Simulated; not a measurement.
Relaxation of GeH3 (intended: SMILES [GeH3]; all coordinates scaled by 1.25). Method: Hartree-Fock/def2-TZVP, unrestricted as run.

Input:
```yaml
crystal:
  periodic: [false, false, false]
  atoms:
    - { symbol: Ge, position_ang: [0.0066, -0.007, 0.6278] }
    - { symbol: H, position_ang: [-1.0066, -1.4119, -0.2145] }
    - { symbol: H, position_ang: [-0.7248, 1.5791, -0.1844] }
    - { symbol: H, position_ang: [1.7247, -0.1603, -0.2289] }
basis:
  gaussian: { orbitals: def2-TZVP }
hamiltonian:
  xc: hf
magnetization:
  spin_polarized: true
  initial_magnetization: 1
relax:
  f_tol: 0.004
  max_steps: 150
  escape_saddle: false
```

Output:

```
[...]
integrals: 0.01 GiB planned
496 factors; integrals over basis functions are off by at most 2.0e-4 eV
mean field: 0.14 GiB planned
mean field evaluation 1: about -56516.7484 eV, gradient 7.1e0 eV
mean field evaluation 2: about -56516.7487 eV, gradient 7.1e0 eV
mean field evaluation 4: about -56517.4249 eV, gradient 1.9e0 eV
mean field evaluation 8: about -56517.4722 eV, gradient 9.0e-2 eV
mean field evaluation 16: about -56517.0765 eV, gradient 2.1e0 eV
mean field evaluation 32: about -56508.6514 eV, gradient 1.9e1 eV
mean field -56517.47300636 eV, -2076.9788240647 hartree, gradient 2.2e-5 eV, S^2 0.790067; 0 other end points of the search recorded, 0 dependent functions left out
the calculation of the forces begins
reference -56517.47300636 eV, -2076.9788240647 hartree; 18, 17 occupied and 48, 49 virtual orbitals, 496 factors
relax step   1: F+E_penalty+E_count = -56517.47300636 eV  Δ(F+E_penalty+E_count) = +0.000e0 eV  max|allowed force component| = 4.502e0 eV/Å  Δτ_max = 0.0000 Å  (84 SCF iters, accepted)
these checks for a lower state are left out or cut short: starts, cluster_reference, orbital_swaps, neighbouring_geometries, increment
integrals: 0.01 GiB planned
496 factors; integrals over basis functions are off by at most 2.1e-4 eV
mean field: 0.14 GiB planned
mean field -56519.18248499 eV, -2077.0416462456 hartree, gradient 5.7e-5 eV, S^2 0.754471; 0 other end points of the search recorded, 0 dependent functions left out
the calculation of the forces begins
reference -56519.18248499 eV, -2077.0416462456 hartree; 18, 17 occupied and 48, 49 virtual orbitals, 496 factors
relax step   2: F+E_penalty+E_count = -56519.18248499 eV  Δ(F+E_penalty+E_count) = -1.709e0 eV  max|allowed force component| = 2.188e0 eV/Å  Δτ_max = 0.1939 Å  (31 SCF iters, accepted)
these checks for a lower state are left out or cut short: starts, cluster_reference, orbital_swaps, neighbouring_geometries, increment
integrals: 0.01 GiB planned
496 factors; integrals over basis functions are off by at most 4.4e-4 eV
mean field: 0.14 GiB planned
mean field evaluation 64: about -56519.8830 eV, gradient 1.6e-3 eV
mean field -56519.88412956 eV, -2077.0674312080 hartree, gradient 8.0e-5 eV, S^2 0.754718; 0 other end points of the search recorded, 0 dependent functions left out
the calculation of the forces begins
reference -56519.88412956 eV, -2077.0674312080 hartree; 18, 17 occupied and 48, 49 virtual orbitals, 496 factors
relax step   3: F+E_penalty+E_count = -56519.88412956 eV  Δ(F+E_penalty+E_count) = -7.016e-1 eV  max|allowed force component| = 5.380e-1 eV/Å  Δτ_max = 0.1930 Å  (30 SCF iters, accepted)
these checks for a lower state are left out or cut short: starts, cluster_reference, orbital_swaps, neighbouring_geometries, increment
integrals: 0.01 GiB planned
496 factors; integrals over basis functions are off by at most 4.0e-4 eV
mean field: 0.14 GiB planned
mean field -56519.90773083 eV, -2077.0682985386 hartree, gradient 1.0e-5 eV, S^2 0.754449; 0 other end points of the search recorded, 0 dependent functions left out
the calculation of the forces begins
reference -56519.90773083 eV, -2077.0682985386 hartree; 18, 17 occupied and 48, 49 virtual orbitals, 496 factors
relax step   4: F+E_penalty+E_count = -56519.90773083 eV  Δ(F+E_penalty+E_count) = -2.360e-2 eV  max|allowed force component| = 8.216e-2 eV/Å  Δτ_max = 0.0238 Å  (27 SCF iters, accepted)
these checks for a lower state are left out or cut short: starts, cluster_reference, orbital_swaps, neighbouring_geometries, increment
integrals: 0.01 GiB planned
496 factors; integrals over basis functions are off by at most 4.0e-4 eV
mean field: 0.14 GiB planned
mean field -56519.90834025 eV, -2077.0683209344 hartree, gradient 1.1e-5 eV, S^2 0.754533; 0 other end points of the search recorded, 0 dependent functions left out
the calculation of the forces begins
reference -56519.90834025 eV, -2077.0683209344 hartree; 18, 17 occupied and 48, 49 virtual orbitals, 496 factors
relax step   5: F+E_penalty+E_count = -56519.90834025 eV  Δ(F+E_penalty+E_count) = -6.094e-4 eV  max|allowed force component| = 1.969e-2 eV/Å  Δτ_max = 0.0072 Å  (29 SCF iters, accepted)
these checks for a lower state are left out or cut short: starts, cluster_reference, orbital_swaps, neighbouring_geometries, increment
integrals: 0.01 GiB planned
496 factors; integrals over basis functions are off by at most 4.0e-4 eV
mean field: 0.14 GiB planned
mean field -56519.90839113 eV, -2077.0683228042 hartree, gradient 1.1e-5 eV, S^2 0.754565; 0 other end points of the search recorded, 0 dependent functions left out
the calculation of the forces begins
reference -56519.90839113 eV, -2077.0683228042 hartree; 18, 17 occupied and 48, 49 virtual orbitals, 496 factors
relax step   6: F+E_penalty+E_count = -56519.90839113 eV  Δ(F+E_penalty+E_count) = -5.088e-5 eV  max|allowed force component| = 2.027e-4 eV/Å  Δτ_max = 0.0026 Å  (29 SCF iters, accepted)
integrals: 0.01 GiB planned
496 factors; integrals over basis functions are off by at most 4.0e-4 eV
mean field: 0.14 GiB planned
mean field evaluation 96: about -56519.9080 eV, gradient 1.3e-1 eV
mean field -56519.90839113 eV, -2077.0683228042 hartree, gradient 1.1e-5 eV, S^2 0.754565; 1 other end points of the search recorded, 0 dependent functions left out
the calculation of the forces begins
reference -56519.90839113 eV, -2077.0683228042 hartree; 18, 17 occupied and 48, 49 virtual orbitals, 496 factors
Total energy: -56519.90839113 eV, -2077.0683228042 hartree
Atom 0 at     0.003664    -0.003963     0.356609 Å, force    -0.000003     0.000001    -0.000203 eV/Å
Atom 1 at    -0.846918    -1.189475    -0.123270 Å, force     0.000009     0.000013     0.000068 eV/Å
Atom 2 at    -0.609578     1.328911    -0.097917 Å, force     0.000007    -0.000015     0.000067 eV/Å
Atom 3 at     1.452731    -0.135574    -0.135421 Å, force    -0.000013     0.000001     0.000068 eV/Å
Dipole moment:     0.000197    -0.000210     0.019064 e Å
```

Vibrations at the relaxed geometry, end of the output:

```
integrals: 0.01 GiB planned
502 factors; integrals over basis functions are off by at most 2.1e-4 eV
mean field: 0.14 GiB planned
mean field -56519.90839024 eV, -2077.0683227713 hartree, gradient 2.5e-6 eV, S^2 0.754557; 0 other end points of the search recorded, 0 dependent functions left out
the calculation of the forces begins
reference -56519.90839024 eV, -2077.0683227713 hartree; 18, 17 occupied and 48, 49 virtual orbitals, 502 factors
Total energy: -56519.90839739 eV, -2077.0683230340 hartree
Atom 0 at     0.003664    -0.003963     0.356609 Å, force    -0.000002     0.000002    -0.000212 eV/Å
Atom 1 at    -0.846918    -1.189475    -0.123270 Å, force     0.000015     0.000020     0.000071 eV/Å
Atom 2 at    -0.609578     1.328912    -0.097917 Å, force     0.000012    -0.000024     0.000070 eV/Å
Atom 3 at     1.452731    -0.135574    -0.135421 Å, force    -0.000025     0.000002     0.000071 eV/Å
Dipole moment:     0.000197    -0.000211     0.019065 e Å
Vibrations: 794.23 928.79 928.80 2214.02 2221.57 2221.58 cm⁻¹, zero-point energy 0.577084 eV
```

Outcome: the intended bonds are there; minimum. <S²> = 0.75. Bonds are judged by distance (1.2 times the sum of covalent radii, 1.32 for bridging hydrogen, 1.5 where pieces are held stiffly; atoms across a flat four-ring of two O, N, S or halogen bridges, and doubly bridged s-block atoms, are not joined).
